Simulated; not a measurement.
Results of a calculation; reference values are marked as such.
The bohrium ion Bh4+, 103 electrons, occupied as [Rn] 5f14 6d2 7d1 (not the ground configuration).

Level of theory: scalar-relativistic Kohn-Sham, BLYP, spin-unpolarised, spherical densities, finite nucleus; Fermi nuclear charge, rms radius 5.97 fm (estimated from 0.836 A^(1/3) + 0.57 fm) (a radial shooting solver on a logarithmic mesh with Libxc functionals).

Energy parts (hartree):
| part | energy |
|---|---|
| total | -41477.1011 |
| kinetic | 52901.6514 |
| electron-nucleus | -108570.2450 |
| Hartree | 14816.5331 |
| exchange-correlation | -625.0407 |

Orbitals (lengths in bohr, moments of r in powers of bohr):
| orbital | occ. | eigenvalue (hartree) | <r^4> | <r^2> |
|---|---|---|---|---|
| 1s | 2 | -6244.630 | 8.307e-08 | 0.0001649 |
| 2s | 2 | -1244.636 | 0.00001044 | 0.002412 |
| 2p | 6 | -965.1203 | 0.00001160 | 0.002397 |
| 3s | 2 | -330.3354 | 0.0003689 | 0.01559 |
| 3p | 6 | -255.1966 | 0.0005118 | 0.01808 |
| 3d | 10 | -204.9644 | 0.0004074 | 0.01533 |
| 4s | 2 | -92.92713 | 0.006969 | 0.06996 |
| 4p | 6 | -68.55931 | 0.01076 | 0.08630 |
| 4d | 10 | -49.42201 | 0.01311 | 0.09307 |
| 4f | 14 | -30.97239 | 0.01239 | 0.08546 |
| 5s | 2 | -24.11545 | 0.1055 | 0.2755 |
| 5p | 6 | -16.12272 | 0.1870 | 0.3639 |
| 5d | 10 | -9.32574 | 0.3369 | 0.4772 |
| 5f | 14 | -3.09425 | 1.123 | 0.7983 |
| 6s | 2 | -5.34210 | 2.097 | 1.220 |
| 6p | 6 | -3.32881 | 5.126 | 1.886 |
| 6d | 2 | -1.72744 | 19.12 | 3.553 |
| 6f | 0 | -0.74734 | 208.4 | 11.75 |
| 7s | 0 | -1.64690 | 48.87 | 5.938 |
| 7p | 0 | -1.18080 | 121.6 | 9.380 |
| 7d | 1 | -0.76489 | 408.7 | 17.22 |

The highest occupied level is 7d at -20.814 eV. The configuration is held as typed, so some empty levels lie below it. The electron density at the nucleus is 2.568e+07 e/bohr^3 (large components only). Summed over all electrons, <r^2> = 59.86 bohr^2, which gives a Langevin (diamagnetic) susceptibility term of -47.4 x 10^-6 cm^3/mol.

The calculation behind this took 0.3 s on one thread of Intel Xeon Platinum 8259CL. The host was shared with other jobs.
